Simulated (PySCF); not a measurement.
## A series of derivatives of [SiH3][GeH2][GeH3]

Parent skeleton `[SiH3:1][GeH2:2][GeH3:3]`; one hydrogen on atom 1 is replaced by X. Hydrogens on one atom are averaged.

How the numbers were obtained: GIAO PBE0/pcSseg-1 shieldings, geometry: PBE0-D3(BJ)/def2-SVP, in PySCF (single conformer, non-relativistic Hamiltonian, gas phase, one averaged value for each set of equivalent atoms).

References, each an isolated molecule treated in the same way: $^{29}$Si (σ = 351.99 ppm) and $^{1}$H (σ = 31.27 ppm) against TMS; $^{73}$Ge (σ = 1330.28 ppm) against GeMe4.

Parent (X = H): Si1 -98.2, Ge2 -357.5, Ge3 -321.9, H(Si1) 3.74, H(Ge2) 3.49, H(Ge3) 3.67 ppm. Effects are Δδ = δ(X) − δ(H), positive for deshielding.

Question: Give Δδ (ppm) for X = OSiH3, 2-furyl, C2H5, OCHO, NHSiH3, SSiH3.

Answer: 
```tsv
X	SMILES	Si1	Ge2	Ge3	H(Si1)	H(Ge2)	H(Ge3)
OSiH3	[SiH3]O[SiH2][GeH2][GeH3]	+82.7	-11.3	-4.5	+1.91	-0.03	+0.12
2-furyl	[GeH3][GeH2][SiH2]c1ccco1	+25.3	+5.3	-5.4	+0.89	+0.09	-0.01
C2H5	CC[SiH2][GeH2][GeH3]	+43.1	-5.7	-9.2	+0.37	-0.01	-0.03
OCHO	O=CO[SiH2][GeH2][GeH3]	+86.6	+22.2	+10.8	+1.55	+0.22	+0.12
NHSiH3	[SiH3]N[SiH2][GeH2][GeH3]	+61.8	-6.7	-3.4	+1.44	+0.04	+0.11
SSiH3	[SiH3]S[SiH2][GeH2][GeH3]	+62.5	+10.3	-9.1	+1.30	+0.16	+0.03
```

Question: Which position responds most, and to which substituents?

Answer: Si1: from +25.3 ppm with 2-furyl to +86.6 ppm with OCHO.

Timing: 7 timed runs behind this (PBE0/pcSseg-1 NMR shielding; inputs of 11 to 18 atoms) took 16 to 79 s of wall time each (median 46 s), on one thread of various Arm Neoverse and Intel Xeon processors (where recorded). Some hosts were shared, so the times are rough.
